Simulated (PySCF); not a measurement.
An unknown gives this computed stick spectrum. Method used: TDDFT B3LYP/def2-SVPD, vertical, gas phase, core orbitals frozen in the response (PySCF). Geometries: PBE0-D3(BJ)/def2-SVP, one conformer each. Relativistic effects are left out although some hold elements past zinc.

```csv
state,E (eV),λ (nm),f
S1,7.29,170.0,0.0011
S2,7.60,163.2,0.036
S3,7.82,158.6,0.073
S4,7.97,155.5,0.043
S5,8.06,153.8,0.040
S6,8.16,152.0,0.135
S7,8.26,150.0,0.019
S8,8.36,148.3,0.0052
S9,8.46,146.5,0.025
S10,8.50,145.9,0.033
```

Orbital energies (eV): HOMO-3 -9.34, HOMO-2 -9.13, HOMO-1 -8.66, HOMO -8.18, LUMO 0.01, LUMO+1 0.24, LUMO+2 0.67.

Question: Which structure fits? All have the formula C5H9F3Ge.
A. `FC(F)(F)[C@@H]1CC[CH2][GeH2]1`
B. `C=C([CH2][GeH3])CC(F)(F)F`
C. `FC(F)(F)CC1[CH2][GeH2][CH2]1`

Answer: A. Its S1, at 7.29 eV, is the highest among the candidates; the nearest of the others has S1 at 6.92 eV. S1 is HOMO→LUMO (98%). Löwdin shares by element: HOMO carbon 54% or more, germanium 22% (atoms not listed hold the other 24%); LUMO germanium 28%, carbon 14% or more, hydrogen 9% or more (atoms not listed hold the other 49%). At the same level the other candidates give, for their lowest levels:
- `FC(F)(F)CC1[CH2][GeH2][CH2]1`: 6.92 eV (f 0.017); 7.06 eV (f 0.056); 7.11 eV (f 0.017); 7.30 eV (f 0.034); 7.42 eV (f 0.069); T1 6.16 eV; HOMO -7.88, LUMO -0.09 eV
- `C=C([CH2][GeH3])CC(F)(F)F`: 6.18 eV (f 0.064); 6.36 eV (f 0.315); 6.80 eV (f 0.019); 7.22 eV (f 0.027); 7.26 eV (f 0.020); T1 4.08 eV; HOMO -7.13, LUMO -0.64 eV
Triplets come from the Tamm–Dancoff approximation.

Without π bonds the low states are Rydberg-like; a valence basis with one diffuse set may place them up to an eV too high.

Cost: 3 timed runs behind this (TDDFT B3LYP/def2-SVPD; inputs of 18 atoms) needed 3.4 to 14 min of wall time each, on one thread of various Arm Neoverse processors. The hosts were shared, so the times are rough.
